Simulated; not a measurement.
Values are calculated unless marked as measured or tabulated.
Problem. Code: a radial shooting solver on a logarithmic mesh with Libxc functionals. Model: non-relativistic Kohn-Sham, PBE, spin-polarised, spherical densities, point nucleus; open shells are filled with parallel spins first (spin-orbit coupling, left out, can overturn this in heavy ions). Response by self-consistent Sternheimer equations with the Hartree and adiabatic LDA kernel. For heavy and open-shell atoms this level of theory can miss by tens of per cent. Estimate the static dipole polarisabilities of Sr3+ ([Ar] 3d10 4s2 4p5) and Ca ([Ar] 4s2) and the C6 coefficients of the three pairs.

Solution. alpha = 4.595 and 154.5 bohr^3; C6 = 19.15 (Sr3+-Sr3+), 122.4 (Sr3+-Ca), 2105 (Ca-Ca) hartree bohr^6.

Run times: of two timed runs behind this, the shorter took 0.61 s of wall time and the longer 0.87 s, on one thread (processor not recorded).
